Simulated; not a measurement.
## Molecular dynamics of CHClFSi, charge -1

Input:

```yaml
crystal:
  periodic: [false, false, false]
  atoms:
    - { symbol: C, position_ang: [-0.629008, -0.113269, 1.290987] }
    - { symbol: Si, position_ang: [0.070185, 0.030439, -0.265472] }
    - { symbol: F, position_ang: [1.54401, -0.056436, -1.091262] }
    - { symbol: Cl, position_ang: [-1.176392, 0.48758, -1.961213] }
    - { symbol: H, position_ang: [0.191185, -0.348313, 2.02697] }
total_charge: -1
basis:
  gaussian: { orbitals: def2-SVP }
hamiltonian:
  xc: pbe
  dispersion: d4
md:
  timestep: 4.0
  n_steps: 40
  ensemble: nvt_langevin
  temperature: 300.0
  initial_velocities: maxwell_boltzmann
  seed: 930998
  friction: 0.001
scf:
  lower_state_search: "off"
```

Command:

```bash
$ dft run input.yaml --threads 1 --pin off --max-ram 2048MiB --backend cpu --events-out ev --progress --plain --runs-dir out
```

It starts from a relaxed structure.

Output, in part (step lines, the closing report, with atoms numbered from 0):

```
md step     0: t =     0.00 fs  T =   240.0 K  F+E_penalty+E_count = -24148.68039785 eV  E_kin = 0.155112 eV  (18 SCF iters)
[... lines left out ...]
Total energy: -24139.88899987 eV, -887.1245581408 hartree
Atom 0 at   -14.717017     3.555303   -12.410600 Å, force    -0.003093     0.000731    -0.002386 eV/Å
Atom 1 at    -0.623859     0.376130    -0.149391 Å, force    -1.424032     0.708500    -0.362826 eV/Å
Atom 2 at     0.817056    -0.329945    -0.341591 Å, force     1.305658    -0.640198    -0.150497 eV/Å
Atom 3 at    -1.178297     0.689604    -2.259045 Å, force     0.121430    -0.069027     0.515682 eV/Å
Atom 4 at   205.500953   -59.082019   156.527901 Å, force     0.000036    -0.000006     0.000027 eV/Å
Dipole moment:   -74.903270    21.755730   -57.107715 e Å
```

The steps, from the saved trajectory:

| time (fs) | T (K) | potential energy less start (eV) |
| --- | --- | --- |
| 0.0 | 240 | 0.000 |
| 4.0 | 201 | 0.019 |
| 8.0 | 153 | 0.062 |
| 12.0 | 103 | 0.135 |
| 16.0 | 146 | 0.234 |
| 20.0 | 124 | 0.848 |
| 24.0 | 752 | 0.232 |
| 28.0 | 87840 | 8.486 |
| 32.0 | 395726 | 5.164 |
| 36.0 | 391539 | 5.697 |
| 40.0 | 386875 | 6.965 |
| 44.0 | 382837 | 7.805 |
| 48.0 | 378909 | 8.225 |
| 52.0 | 374590 | 8.569 |
| 56.0 | 370796 | 8.802 |
| 60.0 | 367184 | 8.898 |
| 64.0 | 364326 | 8.910 |
| 68.0 | 361709 | 8.895 |
| 72.0 | 358543 | 8.902 |
| 76.0 | 355487 | 8.942 |
| 80.0 | 353094 | 8.946 |
| 84.0 | 350968 | 8.886 |
| 88.0 | 348910 | 8.844 |
| 92.0 | 346850 | 8.862 |
| 96.0 | 344146 | 8.895 |
| 100.0 | 341219 | 8.901 |
| 104.0 | 338870 | 8.870 |
| 108.0 | 336625 | 8.823 |
| 112.0 | 333422 | 8.801 |
| 116.0 | 331291 | 8.821 |
| 120.0 | 327192 | 8.849 |
| 124.0 | 324471 | 8.836 |
| 128.0 | 321900 | 8.799 |
| 132.0 | 320219 | 8.784 |
| 136.0 | 317368 | 8.798 |
| 140.0 | 314349 | 8.815 |
| 144.0 | 312369 | 8.809 |
| 148.0 | 310210 | 8.785 |
| 152.0 | 308460 | 8.760 |
| 156.0 | 305698 | 8.762 |
| 160.0 | 303631 | 8.791 |

The run went to its last step. The temperature shot up to 400000 K, far beyond the bath's, so the integration failed: the time step of 4 fs is too long for the fastest motions that this run met, and the later frames carry no physical meaning.

Parted: C1–Si2 1.71 → 18.95 Å, C1–H5 1.13 → 284.53 Å. It ends as C + ClFSi + H (total charge -1). Pairs count as bonded within 1.25 times the sum of covalent radii (0.12 Å more for H–H).

Last frame:

```xyz
5
Properties=species:S:1:pos:R:3
C -14.717 3.555 -12.411
Si -0.624 0.376 -0.149
F 0.817 -0.330 -0.342
Cl -1.178 0.690 -2.259
H 205.501 -59.082 156.528
```

Run time: 75 s on 1 thread of Arm Neoverse V2, with other jobs on the host, peak memory 0.11 GiB.
